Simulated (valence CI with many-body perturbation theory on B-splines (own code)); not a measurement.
## Forbidden lines of At⁴⁶⁺

Level of theory: configuration interaction combined with many-body perturbation theory (CI+MBPT): three valence electrons over a frozen Dirac-Fock core [Kr], radial functions for each j: 9 s, 9 p, 10 d, 8 f, 5 g, 3 h, 1 i, with the one-electron correlation potential Σ1, the two-electron term Σ2, the three-electron term Σ3, Breit, model QED; selected CI, second order for the rest (own B-spline code, finite nucleus).

No measured spectrum was set against this ion. As an estimate, large intervals hold to a few tenths of a per cent, small ones and those within an open d or f shell to about a per cent. Only levels of the ground parity were solved; by the run's estimate the other parity begins above the list, which can be wrong where configurations are misplaced.

Lines 1 to 50 of 51 in falling wavelength, among levels below 131.01 eV, chosen from the decays that carry over 1 % of a level's rate. Wavelengths and rates use the calculated energies. Electric multipoles are in the length gauge, E1 and E2 with the static RPA response of the core. S is in atomic units (e²a₀⁴ for E2 and M2, e²a₀⁶ for E3), for M1 in squared Bohr magnetons. Weak lines are less certain than strong ones. Lines between different terms over intervals too small for the method are left out, as are lines whose strength nearly cancels. The highest levels of a list are the least certain.

Levels are named by their leading jj configuration (3d3/2^4 stands for four electrons in 3d with j = 3/2), which in mixed levels can hold well under half, so a name can repeat and another be missing. Letters in brackets count levels of one name in rising energy.

| λ vac (nm) | Upper | Lower | Type | A (s⁻¹) | S (a.u.) |
| --- | --- | --- | --- | --- | --- |
| 246.9 | (4d3/2^2 4d5/2) J=7/2 | (4d3/2^2 4d5/2) J=5/2 [a] | M1 | 7.58e+02 | 3.38e+00 |
| 244.7 | (4d3/2^2 4d5/2) J=9/2 | (4d3/2^2 4d5/2) J=5/2 [a] | E2 | 2.06e-04 | 1.62e-04 |
| 111.4 | (4d3/2^2 4d5/2) J=5/2 [b] | (4d3/2^2 4d5/2) J=7/2 | M1 | 7.72e+02 | 2.38e-01 |
| 92.15 | (4d3/2^2 4d5/2) J=5/2 [b] | (4d3/2^2 4d5/2) J=3/2 | M1 | 3.17e+03 | 5.52e-01 |
| 76.77 | (4d3/2^2 4d5/2) J=5/2 [b] | (4d3/2^2 4d5/2) J=5/2 [a] | M1 | 1.11e+03 | 1.12e-01 |
| 45.65 | (4d5/2^3) J=3/2 | (4d3/2 4d5/2^2) J=3/2 [b] | M1 | 2.93e+04 | 4.13e-01 |
| 45.51 | (4d3/2 4d5/2^2) J=3/2 [a] | (4d3/2^2 4d5/2) J=5/2 [b] | M1 | 2.25e+04 | 3.14e-01 |
| 42.66 | (4d3/2 4d5/2^2) J=5/2 [a] | (4d3/2^2 4d5/2) J=5/2 [b] | M1 | 1.18e+05 | 2.04e+00 |
| 38.72 | (4d5/2^3) J=5/2 | (4d3/2 4d5/2^2) J=3/2 [b] | M1 | 6.82e+04 | 8.81e-01 |
| 37.00 | (4d3/2 4d5/2^2) J=5/2 [b] | (4d3/2^2 4d5/2) J=5/2 [b] | M1 | 1.55e+05 | 1.74e+00 |
| 36.75 | (4d3/2 4d5/2^2) J=7/2 [b] | (4d3/2^2 4d5/2) J=5/2 [b] | M1 | 4.08e+04 | 6.01e-01 |
| 36.51 | (4d3/2 4d5/2^2) J=7/2 [a] | (4d3/2^2 4d5/2) J=7/2 | M1 | 1.70e+05 | 2.46e+00 |
| 36.11 | (4d5/2^3) J=9/2 | (4d3/2 4d5/2^2) J=11/2 | M1 | 3.74e+04 | 6.53e-01 |
| 35.69 | (4d3/2^2 4d5/2) J=5/2 [a] | (4d3/2^3) J=3/2 | M1 | 5.07e+05 | 5.13e+00 |
| 34.11 | (4d3/2 4d5/2^2) J=9/2 | (4d3/2^2 4d5/2) J=9/2 | M1 | 3.34e+05 | 4.92e+00 |
| 34.07 | (4d3/2 4d5/2^2) J=9/2 | (4d3/2^2 4d5/2) J=7/2 | M1 | 1.93e+05 | 2.83e+00 |
| 33.76 | (4d5/2^3) J=3/2 | (4d3/2 4d5/2^2) J=5/2 [b] | M1 | 3.63e+04 | 2.07e-01 |
| 33.12 | (4d3/2^2 4d5/2) J=3/2 | (4d3/2^3) J=3/2 | M1 | 3.99e+05 | 2.15e+00 |
| 32.55 | (4d3/2 4d5/2^2) J=3/2 [a] | (4d3/2^2 4d5/2) J=1/2 | M1 | 1.08e+05 | 5.54e-01 |
| 31.89 | (4d5/2^3) J=9/2 | (4d3/2 4d5/2^2) J=9/2 | M1 | 4.16e+05 | 5.00e+00 |
| 31.80 | (4d3/2 4d5/2^2) J=7/2 [a] | (4d3/2^2 4d5/2) J=5/2 [a] | M1 | 7.29e+05 | 6.96e+00 |
| 31.36 | (4d3/2 4d5/2^2) J=1/2 | (4d3/2^2 4d5/2) J=1/2 | M1 | 6.40e+05 | 1.46e+00 |
| 31.18 | (4d3/2^2 4d5/2) J=7/2 | (4d3/2^3) J=3/2 | E2 | 2.88e+02 | 6.06e-03 |
| 30.97 | (4d3/2^2 4d5/2) J=1/2 | (4d3/2^3) J=3/2 | M1 | 1.49e+05 | 3.29e-01 |
| 30.85 | (4d3/2 4d5/2^2) J=5/2 [a] | (4d3/2^2 4d5/2) J=7/2 | M1 | 2.20e+04 | 1.43e-01 |
| 30.47 | (4d3/2 4d5/2^2) J=3/2 [a] | (4d3/2^2 4d5/2) J=3/2 | M1 | 6.25e+05 | 2.62e+00 |
| 30.32 | (4d3/2 4d5/2^2) J=11/2 | (4d3/2^2 4d5/2) J=9/2 | M1 | 2.09e+05 | 2.58e+00 |
| 30.12 | (4d5/2^3) J=3/2 | (4d3/2 4d5/2^2) J=5/2 [a] | M1 | 3.54e+05 | 1.43e+00 |
| 30.01 | (4d5/2^3) J=9/2 | (4d3/2 4d5/2^2) J=7/2 [a] | M1 | 5.87e+05 | 5.89e+00 |
| 29.98 | (4d5/2^3) J=5/2 | (4d3/2 4d5/2^2) J=7/2 [b] | M1 | 1.24e+05 | 7.41e-01 |
| 29.84 | (4d5/2^3) J=3/2 | (4d3/2 4d5/2^2) J=1/2 | M1 | 2.67e+05 | 1.05e+00 |
| 29.82 | (4d5/2^3) J=5/2 | (4d3/2 4d5/2^2) J=5/2 [b] | M1 | 1.96e+05 | 1.16e+00 |
| 29.42 | (4d3/2 4d5/2^2) J=1/2 | (4d3/2^2 4d5/2) J=3/2 | M1 | 4.04e+04 | 7.63e-02 |
| 29.16 | (4d3/2 4d5/2^2) J=5/2 [a] | (4d3/2^2 4d5/2) J=3/2 | M1 | 3.62e+05 | 2.00e+00 |
| 28.84 | (4d5/2^3) J=3/2 | (4d3/2 4d5/2^2) J=3/2 [a] | M1 | 4.09e+05 | 1.46e+00 |
| 28.79 | (4d3/2 4d5/2^2) J=3/2 [b] | (4d3/2^2 4d5/2) J=5/2 [b] | M1 | 3.37e+05 | 1.19e+00 |
| 28.57 | (4d3/2 4d5/2^2) J=3/2 [a] | (4d3/2^2 4d5/2) J=5/2 [a] | M1 | 2.74e+05 | 9.47e-01 |
| 27.78 | (4d3/2 4d5/2^2) J=5/2 [b] | (4d3/2^2 4d5/2) J=7/2 | M1 | 1.63e+05 | 7.75e-01 |
| 27.67 | (4d3/2 4d5/2^2) J=7/2 [b] | (4d3/2^2 4d5/2) J=9/2 | M1 | 9.19e+04 | 5.77e-01 |
| 27.64 | (4d3/2 4d5/2^2) J=7/2 [b] | (4d3/2^2 4d5/2) J=7/2 | M1 | 1.13e+05 | 7.08e-01 |
| 27.42 | (4d3/2 4d5/2^2) J=5/2 [a] | (4d3/2^2 4d5/2) J=5/2 [a] | M1 | 5.87e+04 | 2.69e-01 |
| 26.94 | (4d5/2^3) J=5/2 | (4d3/2 4d5/2^2) J=5/2 [a] | M1 | 3.34e+05 | 1.45e+00 |
| 25.91 | (4d5/2^3) J=5/2 | (4d3/2 4d5/2^2) J=3/2 [a] | M1 | 3.74e+05 | 1.45e+00 |
| 24.97 | (4d3/2 4d5/2^2) J=5/2 [b] | (4d3/2^2 4d5/2) J=5/2 [a] | M1 | 1.49e+04 | 5.16e-02 |
| 24.86 | (4d3/2 4d5/2^2) J=7/2 [b] | (4d3/2^2 4d5/2) J=5/2 [a] | M1 | 1.79e+04 | 8.16e-02 |
| 24.36 | (4d3/2^2 4d5/2) J=5/2 [b] | (4d3/2^3) J=3/2 | M1 | 4.12e+04 | 1.33e-01 |
| 24.36 | (4d3/2^2 4d5/2) J=5/2 [b] | (4d3/2^3) J=3/2 | E2 | 5.13e+02 | 2.36e-03 |
| 23.73 | (4d5/2^3) J=5/2 | (4d3/2 4d5/2^2) J=7/2 [a] | M1 | 1.99e+05 | 5.91e-01 |
| 22.99 | (4d3/2 4d5/2^2) J=3/2 [b] | (4d3/2^2 4d5/2) J=1/2 | M1 | 7.93e+03 | 1.43e-02 |
| 21.93 | (4d3/2 4d5/2^2) J=3/2 [b] | (4d3/2^2 4d5/2) J=3/2 | M1 | 5.45e+04 | 8.53e-02 |

The calculation behind this took 66 s of wall time on one thread of Intel Xeon Platinum 8488C (Sapphire Rapids). The host was shared, so the time is rough.
